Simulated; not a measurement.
Q: Species: U+. Configuration: [Rn] 5f4 7s1 (not the ground configuration). All-electron calculation, Dirac Kohn-Sham, exchange-only LDA, spin-unpolarised, spherical densities, finite nucleus; open shells fill j = l - 1/2 first; Fermi nuclear charge, rms radius 5.8571 fm. Program: a radial shooting solver on a logarithmic mesh with Libxc functionals. Some entries of the table are withheld. Estimate them.

orbital  occ.  eigenvalue (Ry)  <1/r> (bohr^-1)
1s1/2       2        -8493.466              (1)
2s1/2       2        -1586.495            30.94
2p1/2       2        -1531.936            30.94
2p3/2       4        -1250.975            22.78
3s1/2       2              (2)            11.26
3p1/2       2        -375.1664              (3)
3p3/2       4        -310.4487              (4)
3d3/2       4        -269.6344              (5)
3d5/2       6        -256.4876              (6)
4s1/2       2        -101.9257            4.830
4p1/2       2        -90.47192            4.725
4p3/2       4        -73.58390            3.979
4d3/2       4        -55.11794            3.801
4d5/2       6        -52.01011            3.648
4f5/2       6        -27.71898              (7)
4f7/2       8        -26.90953              (8)
5s1/2       2        -22.66549            2.145
5p1/2       2        -18.19975            2.034
5p3/2       4        -14.18892            1.756
5d3/2       4         -7.62374            1.530
5d5/2       6         -7.03269            1.472
6s1/2       2         -3.64790           0.8930
6p1/2       2         -2.38190           0.7851
6p3/2       4         -1.75777           0.6669
7s1/2       1         -0.59252           0.3184
6d3/2       0         -0.46806           0.4069
6d5/2       0         -0.43387           0.3846
5f5/2       4         -0.41329           0.8672
7p1/2       0         -0.37628           0.2545
5f7/2       0         -0.35952           0.8328
7p3/2       0         -0.31679           0.2240

A: 
(1) 1s1/2 <1/r> (bohr^-1): 122.3
(2) 3s1/2 eigenvalue (Ry): -400.4264
(3) 3p1/2 <1/r> (bohr^-1): 11.18
(4) 3p3/2 <1/r> (bohr^-1): 9.026
(5) 3d3/2 <1/r> (bohr^-1): 8.932
(6) 3d5/2 <1/r> (bohr^-1): 8.497
(7) 4f5/2 <1/r> (bohr^-1): 3.382
(8) 4f7/2 <1/r> (bohr^-1): 3.324

The run behind this took 0.2 s (wall time) on one thread of Arm Neoverse V2. The host was shared with other jobs, which can slow a run.
